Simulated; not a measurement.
```yaml
crystal:
  periodic: [false, false, false]
  atoms:
    - {symbol: C, position_ang: [-1.513725, 2.042312, 1.033563]}
    - {symbol: C, position_ang: [-0.908551, 1.371412, 0.066262]}
    - {symbol: O, position_ang: [0.415179, 1.084767, 0.089024]}
    - {symbol: Si, position_ang: [1.139778, -0.091944, -0.832768]}
    - {symbol: Si, position_ang: [0.733711, -2.233540, 0.033038]}
    - {symbol: H, position_ang: [-2.568135, 2.264988, 0.950166]}
    - {symbol: H, position_ang: [-0.973035, 2.382317, 1.907845]}
    - {symbol: H, position_ang: [-1.448298, 1.030590, -0.817441]}
    - {symbol: H, position_ang: [2.586447, 0.233506, -0.824064]}
    - {symbol: H, position_ang: [0.617793, -0.007539, -2.227914]}
    - {symbol: H, position_ang: [1.411834, -3.244937, -0.823845]}
    - {symbol: H, position_ang: [-0.726930, -2.516821, 0.039991]}
    - {symbol: H, position_ang: [1.254334, -2.349710, 1.420941]}
basis:
  gaussian: {orbitals: def2-TZVPP, nuclear_model: gaussian, point_charges: [{charge: 0.50, position_ang: [6.860, 0.833, -0.194]}]}
hamiltonian: {xc: {name: BLYP}, dispersion: d3bjatm}
output: {forces: true}
```

```sh
$ dft run in.yaml --threads 4 --pin off --events-out ev --progress --plain --max-ram 10444MiB
```

It prints (some lines left out):

```
Functional definition: BLYP
1559 factors; their error is unknown
mean field evaluation 1: about -19995.7183 eV, gradient 7.3e1 eV
mean field evaluation 2: about -19952.1161 eV, gradient 1.5e2 eV
mean field evaluation 4: about -20005.9556 eV, gradient 2.3e1 eV
mean field evaluation 8: about -20007.1631 eV, gradient 1.5e-1 eV
mean field evaluation 16: about -20007.1149 eV, gradient 8.8e-3 eV
mean field -20007.11491880 eV, -735.2479119563 hartree, gradient 3.4e-5 eV, S^2 0.000000; 0 other end points of the search recorded, 0 dependent functions left out
reference -20007.11536460 eV, -735.2479283393 hartree; 28, 28 occupied and 261, 261 virtual orbitals, 1559 factors
Total energy: -20007.72191080 eV, -735.2702185010 hartree
Atom 0 at    -1.513725     2.042312     1.033563 Å, force    -0.244016     0.257261     0.360069 eV/Å
Atom 1 at    -0.908551     1.371412     0.066262 Å, force    -0.619243    -0.032097    -0.341155 eV/Å
Atom 2 at     0.415179     1.084767     0.089024 Å, force     0.801097     0.116918     0.239166 eV/Å
Atom 3 at     1.139778    -0.091944    -0.832768 Å, force     0.050521    -0.305560    -0.287946 eV/Å
Atom 4 at     0.733711    -2.233540     0.033038 Å, force    -0.055597    -0.133031     0.036901 eV/Å
Atom 5 at    -2.568135     2.264988     0.950166 Å, force    -0.135381     0.047170     0.021087 eV/Å
Atom 6 at    -0.973035     2.382317     1.907845 Å, force     0.042490     0.056038     0.131116 eV/Å
Atom 7 at    -1.448298     1.030590    -0.817441 Å, force    -0.061229    -0.049910    -0.117409 eV/Å
Atom 8 at     2.586447     0.233506    -0.824064 Å, force     0.135393     0.046000    -0.003568 eV/Å
Atom 9 at     0.617793    -0.007539    -2.227914 Å, force     0.045217     0.005426    -0.055575 eV/Å
Atom 10 at     1.411834    -3.244937    -0.823845 Å, force     0.035723    -0.029135    -0.021223 eV/Å
Atom 11 at    -0.726930    -2.516821     0.039991 Å, force    -0.014474     0.014979    -0.003740 eV/Å
Atom 12 at     1.254334    -2.349710     1.420941 Å, force     0.030767     0.001347     0.041099 eV/Å
Dipole moment:    -0.178519    -0.135371    -0.109100 e Å
```

It took 3.2 s on 4 threads of an Arm Neoverse V1 on a shared host, with 0.4 GiB of host memory at the peak.
